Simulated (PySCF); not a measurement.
## Structure from NMR data

An unknown has the formula C6H6F3P. Its calculated NMR data are:

1H NMR (500 MHz, computed): δ 7.33 (m, 2H), 7.18 (m, 2H), 2.37 (m, 2H).

13C{1H} NMR (computed): δ 148.4, 146.2, 135.3, 38.4.

Computational details: σ from GIAO-PBE0/pcSseg-1, GFN2-xTB geometry, in PySCF (fast rotation and ring inversion assumed for equivalent nuclei, non-relativistic, one conformer, in vacuum).

Chemical shifts δ = σref − σ; 1H (σ = 31.72 ppm) and 13C (σ = 186.93 ppm) against TMS, all at this level.

Problem. Which of these isomers gave the spectra?
A. C=CC1=C(C(F)(F)F)P1C
B. FC(F)(F)Cp1cccc1
C. FC(F)(F)C1C=CPC=C1
D. Cp1cccc1C(F)(F)F
E. C=CP(C#CC)C(F)(F)F
F. CC1=C(C)P1C(F)=C(F)F

Solution. B. 

- 4 carbon signals for 6 carbons: some carbons are equivalent by symmetry or fast rotation.
- Carbon types of the structure: 1 × C, 4 × CH, 1 × CH2, which accounts for all hydrogens.
- δC 148.4, 146.2: unsaturated ring CH.
- δC 135.3: CF3 carbon; 3 electronegative neighbours deshield it.
- δC 38.4: sp3 CH2 bonded to P.
- δH 7.33, 7.18: hydrogen on a unsaturated ring CH.
- δH 2.37: hydrogen on an sp3 CH2 bonded to P.

The others: Cp1cccc1C(F)(F)F would give 6 carbon signals, not 4; C=CP(C#CC)C(F)(F)F would give 6 carbon signals, not 4; C=CC1=C(C(F)(F)F)P1C would give 6 carbon signals, not 4; FC(F)(F)C1C=CPC=C1 would give 4 signals for carbon-bound and other non-exchanging H, not 3; CC1=C(C)P1C(F)=C(F)F would give 1 signal for carbon-bound and other non-exchanging H, not 3.

Splittings by 19F and 31P in the carbon and heteronuclear signals aren't shown, as no couplings were computed. Shifts are as computed. Against solution values, carbons near 30 ppm lie about +3 ppm off and those near 130 ppm about +5 ppm. Of 1211 compounds with measured shifts, 218 miss one by over three times the rms of a fit or turn the order of signals round; such compounds aren't used in these exercises. No couplings were computed; multiplicities are counted from neighbouring protons, with m where these are inequivalent, close in shift, in a saturated or five-membered ring or joined by F or P, and br s for small geminal =CH2 splittings.

Time and hardware: 6 timed runs behind this (PBE0/pcSseg-1 NMR shielding; inputs of 16 atoms) took 33 s to 2.3 min of wall time each (median 41 s), on one thread of Arm Neoverse V2 or Intel Xeon Platinum 8488C (where recorded). Some hosts were shared with other jobs.
